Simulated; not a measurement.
# Energy profile

The step: SiCl₄ ([Cl][Si]([Cl])([Cl])[Cl]) + CH₄ → CH₃Cl₃Si ([CH3][Si]([Cl])([Cl])[Cl]) + HCl; bonds formed: Si1–C7, Cl2–H6; bonds broken: Si1–Cl2, H6–C7 (atoms numbered as in the saddle structure below).

```
atom    x (Å)    y (Å)    z (Å)
 Si1  -0.6002   0.4099  -0.6365
 Cl2  -1.9409  -0.7895   1.0214
 Cl3   0.8890   1.2931  -1.8218
 Cl4  -1.5119   2.1171  -0.0182
 Cl5  -1.3789  -0.8281  -2.0472
  H6  -0.2680  -0.5892   0.8385
  C7   0.9457  -0.3542   0.5772
  H8   1.0004  -0.9764   1.4853
  H9   1.4671  -0.8883  -0.2133
 H10   1.3978   0.6057   0.8146
```

Electronic energies by CCSD(T) at an estimated basis limit (MP2 extrapolated from triple and quadruple zeta, plus CCSD(T) − MP2 in triple zeta), on PBE0-D4/def2-TZVP structures; CH4Cl4Si, closed shell; no counterpoise correction. Program: an electronic-structure code. Basis: def2-TZVPP and def2-QZVPP. Cores are frozen in the correlated methods. Extrapolation: Hartree–Fock as exp(−7.88 √X), correlation as X^−2.97.

(1) Give the profile in kJ/mol, counted from the separated reactants. (An estimate is asked for; the value comes from the calculation.)

No T1 diagnostic of these runs exceeds 0.010.

Answers

(1) By the calculation:
```csv
point,kJ/mol
"separated: SiCl4 (linked as [Cl][Si]([Cl])([Cl])[Cl]; Si1, Cl2, Cl3, Cl4, Cl5; singlet) + CH4 (H6, C7, H8, H9, H10; singlet)",0.0
start structure,-3.9
saddle,298.5
end structure,66.4
"separated: CH3Cl3Si (linked as [CH3][Si]([Cl])([Cl])[Cl]; Si1, Cl3, Cl4, Cl5, C7, H8, H9, H10; singlet) + HCl (Cl2, H6; singlet)",77.5
```

For scale, one of the runs: CCSD(T)/def2-TZVPP, 297 basis functions, launched by `dft run in.yaml --threads 8 --pin off --events-out ev --progress --plain --max-ram 19148MiB`. Time: 11 min of wall clock on 8 CPU threads of an AMD EPYC; the host was shared. Peak host memory: 8.9 GiB.
